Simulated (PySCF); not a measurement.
C6H9N.
Geometry (GFN2-xTB, Å), atoms numbered from 1 in this order:
```xyz
16
C6H9N angstrom
C      2.2777    1.5375   -0.2537
C      1.6169    0.5447   -0.3608
C      0.7741   -0.6457   -0.3744
C     -0.5123   -0.4066   -1.1793
C     -1.4879    0.1912   -0.1532
C     -0.8273   -0.0524    1.2149
N      0.2494   -0.9902    0.9402
H      2.8723    2.4006   -0.1986
H      1.3565   -1.4890   -0.7644
H     -0.3409    0.2554   -2.0264
H     -0.8843   -1.3615   -1.5479
H     -2.4596   -0.2955   -0.2130
H     -1.6311    1.2577   -0.3221
H     -0.4616    0.8993    1.6306
H     -1.5143   -0.4994    1.9375
H      0.9647   -0.9781    1.6592
```

Definitions: NICS(0) = −σiso at the ring centroid; NICS(1) = −σiso and NICS(1)zz = −σzz at ±1 Å along the ring normal z. Level: GIAO PBE0/pcSseg-1 (PySCF, non-relativistic, gas phase) on the GFN2-xTB geometry, one conformer.

Ring bond lengths (Å), with Mayer bond orders in brackets: C3–C4 1.536 (1.01), C4–C5 1.537 (1.03), C5–C6 1.539 (1.03), C6–N7 1.454 (0.97), N7–C3 1.457 (1.02).

Q: What do the NICS probes read (ppm)?

A: 
```
          ring                                             type  NICS(0)  NICS(1), two faces  NICS(1)zz, two faces  rms pucker (Å)  centre to ring atoms, mean (Å)
C3–C4–C5–C6–N7  5-membered ring with N; formal bonds all single     -8.1         -4.5 / -3.8           -7.4 / -7.0            0.18                            1.26
```

Q: What can be read from them?

A: 
- C3–C4–C5–C6–N7: mean NICS(1)zz -7.2 ppm, shielded. C3, C4, C5, C6 have four or more neighbours, so the value isn't read as a sign of a π ring current.

Q: At the first NICS(1) probe listed for ring C3–C4–C5–C6–N7, 1 Å off the ring, what do the in-plane components average?

A: The isotropic value is a third of the trace: (3 × -4.5 − (-7.4))/2 = -3.0 ppm.

Q: How shielded are the nuclei of the rings and their hydrogens (means over atoms taken as equivalent)?

A: 
```
atoms                   environment  σ isotropic (ppm)
   C3  sp3 carbon bound to nitrogen              135.8
   C4               ring CH2 carbon              152.4
   C5               ring CH2 carbon              162.8
   C6  sp3 carbon bound to nitrogen              140.4
   N7      secondary amine nitrogen              195.7
   H9              methine hydrogen              27.62
  H10            methylene hydrogen              29.83
  H11            methylene hydrogen              29.64
  H12            methylene hydrogen              29.82
  H13            methylene hydrogen              29.77
  H14            methylene hydrogen              28.34
  H15            methylene hydrogen              28.45
  H16                  N–H hydrogen              31.09
```

Hardware: one thread of an Arm Neoverse V1, shared host with 64 logical CPUs at a one-minute load of 42. Cost: 21 s, 0.84 GiB resident at most. This is the whole shielding run at PBE0/pcSseg-1, SCF included.
